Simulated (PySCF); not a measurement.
Species: SnEt2(NCO)2, C6H10N2O2Sn.
SMILES: `C[CH2][Sn]([CH2]C)([N]=C=O)[N]=C=O`

The closed-shell ground state was solved at several levels (PySCF, density fitting, gas phase). The structure is a single PBE0-D3(BJ)/def2-SVP conformer in the gas phase; no vibrational or solvent corrections. Atoms past krypton carry effective core potentials; spin–orbit coupling is left out.

```json
{"level": "PBE0/pcSseg-1 (def2-TZVP on Sn)", "basis functions": "270", "total energy (Eh)": "-708.3718", "HOMO (eV)": "-7.86", "LUMO (eV)": "-0.41", "gap (eV)": "7.45", "dipole (D)": "6.12"}
{"level": "B3LYP/pcSseg-1 (def2-TZVP on Sn)", "basis functions": "270", "total energy (Eh)": "-709.0163", "HOMO (eV)": "-7.61", "LUMO (eV)": "-0.72", "gap (eV)": "6.89", "dipole (D)": "6.14"}
```

Task: What might PBE0/def2-SVPD (318 basis functions) give for the same quantities?

Result: Total energy -708.0714 Eh, HOMO -7.90 eV, LUMO -0.53 eV, gap 7.37 eV, dipole 6.31 D.

Task: Over all these levels, which gives the widest orbital gap and which the narrowest?

Result: PBE0/pcSseg-1 (def2-TZVP on Sn) (global hybrid, 25 % exact exchange) has the widest, 7.45 eV, and B3LYP/pcSseg-1 (def2-TZVP on Sn) (global hybrid, 20 % exact exchange) the narrowest, 6.89 eV. The two share the basis. From the narrowest to the widest the HOMO moves by -0.25 eV and the LUMO by +0.31 eV.

Task: How far do the dipole and the HOMO energy spread over the levels?

Result: The dipole runs from 6.12 to 6.31 D (mean 6.19 D) and the HOMO from -7.90 to -7.61 eV.

Wall times with 21 atoms in the input: B3LYP/pcSseg-1 Sn:def2-TZVP NMR shielding, 1.9 min; PBE0/pcSseg-1 Sn:def2-TZVP NMR shielding, 2.3 min; TDDFT PBE0/def2-SVPD, 4.7 min. They ran on one thread of Arm Neoverse N1. This isn't a like-for-like benchmark. The hosts were shared with other jobs, which can slow a run.
